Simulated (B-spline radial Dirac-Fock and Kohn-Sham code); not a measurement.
# Ionisation energies of protactinium ions, computed and tabulated

These are calculated numbers from a radial atomic solver; the model is Dirac-Fock energy differences between relaxed states, corrected for Breit and QED terms. Each value is the difference of the configuration-average energies of two neighbouring ions in their tabulated ground configurations. Correlation energy is missing from these numbers. NIST's values refer to the lowest levels; many for high charge states are themselves semi-empirical or theoretical. Where a p, d or f shell is open in either ion the computed value averages over both j values and all terms, while the table refers to the lowest levels; that difference holds spin-orbit splitting (largest in heavy or highly charged ions), term energies where several electrons share open shells, and correlation, and it can reach 10 % or more.

```csv
ion,configuration,computed (eV),NIST (eV),kind,NIST − computed (eV)
Pa¹²⁺,[Xe] 4f14 5d10 6s1,204.0,203 ± 3,theoretical,-0.98
Pa¹³⁺,[Xe] 4f14 5d10,295.1,292 ± 3,theoretical,-3.10
Pa¹⁴⁺,[Xe] 4f14 5d9,320.5,316 ± 3,theoretical,-4.48
Pa¹⁵⁺,[Xe] 4f14 5d8,346.3,342 ± 3,theoretical,-4.34
Pa¹⁶⁺,[Xe] 4f14 5d7,372.7,369 ± 3,theoretical,-3.66
Pa¹⁷⁺,[Xe] 4f14 5d6,399.4,395 ± 3,theoretical,-4.43
Pa¹⁸⁺,[Xe] 4f14 5d5,426.6,423 ± 3,theoretical,-3.65
Pa¹⁹⁺,[Xe] 4f14 5d4,454.3,460 ± 4,theoretical,+5.70
```

Question: Where in this range is the largest relative jump, and why?

Answer: From Pa¹²⁺ (204.0 eV) to Pa¹³⁺ (295.1 eV), a factor of 1.45. The configuration goes from [Xe] 4f14 5d10 6s1 to [Xe] 4f14 5d10, so the next electron comes out of a deeper subshell.
